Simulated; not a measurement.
Ionisation ladder of tellurium, from Te XXIII to Te XLIV. Each ion is in the ground configuration listed by NIST, and IE = E(next ion) - E(this ion). All-electron calculation, scalar-relativistic Kohn-Sham, r2SCAN, spin-polarised, spherical densities, finite nucleus; open shells are filled with parallel spins first (spin-orbit coupling, left out, can overturn this in heavy ions); meta-GGA in the generalised Kohn-Sham scheme; Fermi nuclear charge, rms radius 4.7423 fm. Program: a radial shooting solver on a logarithmic mesh with Libxc functionals.

species,configuration,"IE, Delta-SCF (eV)",-e(HOMO) (eV),HOMO,"IE, NIST (eV)",kind,error (eV)
Te XXIII,[Ar] 3d10 4s2,711.72,698.80,4s,709,theory,+2.7
Te XXIV,[Ar] 3d10 4s1,747.40,734.35,4s up,746.1,semi-emp.,+1.3
Te XXV,[Ar] 3d10,1311.9,1275.6,3d,1304,theory,+7.9
Te XXVI,[Ar] 3d9,1386.0,1349.2,3d down,1377,theory,+9.0
Te XXVII,[Ar] 3d8,1461.1,1423.8,3d down,1455,theory,+6.1
Te XXVIII,[Ar] 3d7,1537.2,1499.5,3d down,1538,theory,-0.8
Te XXIX,[Ar] 3d6,1614.1,1576.1,3d down,1618,theory,-3.9
Te XXX,[Ar] 3d5,1723.3,1683.1,3d up,1707,theory,+16.3
Te XXXI,[Ar] 3d4,1805.4,1764.7,3d up,1803,theory,+2.4
Te XXXII,[Ar] 3d3,1888.5,1847.4,3d up,1889,theory,-0.5
Te XXXIII,[Ar] 3d2,1972.6,1931.0,3d up,1979,theory,-6.4
Te XXXIV,[Ar] 3d1,2057.3,2015.4,3d up,2066,theory,-8.7
Te XXXV,[Ar],2335.3,2298.6,3p,2309,theory,+26.3
Te XXXVI,[Ne] 3s2 3p5,2409.9,2373.5,3p down,2386,theory,+23.9
Te XXXVII,[Ne] 3s2 3p4,2483.1,2447.7,3p down,2472,theory,+11.1
Te XXXVIII,[Ne] 3s2 3p3,2589.2,2551.1,3p up,2552,theory,+37.2
Te XXXIX,[Ne] 3s2 3p2,2666.4,2628.6,3p up,2700,theory,-33.6
Te XL,[Ne] 3s2 3p1,2742.1,2705.4,3p up,2788,theory,-45.9
Te XLI,[Ne] 3s2,2957.3,2928.9,3s,2954,theory,+3.3
Te XLII,[Ne] 3s1,3042.7,3014.1,3s up,3041.0,semi-emp.,+1.7
Te XLIII,[Ne],7130.7,7026.7,2p,7022,theory,+108.7
Te XLIV,[He] 2s2 2p5,7341.0,7238.3,2p down,7243,theory,+98.0

Reference values: NIST Atomic Spectra Database (exp. = measured, semi-emp. = semi-empirical, theory = theoretical value adopted there). The ionisation energy per charge of the ion left behind rises most, in proportion, at Te XLIII ([Ne]), from 72.444 to 165.83 eV. Open shells are spherical and high-spin; term and fine-structure splittings are not resolved. Spin-orbit splitting is averaged out at the scalar-relativistic level.

Timing: 23 timed runs behind this needed 0.07 to 0.15 s of wall time each (median 0.11 s), on one thread (processor not recorded).
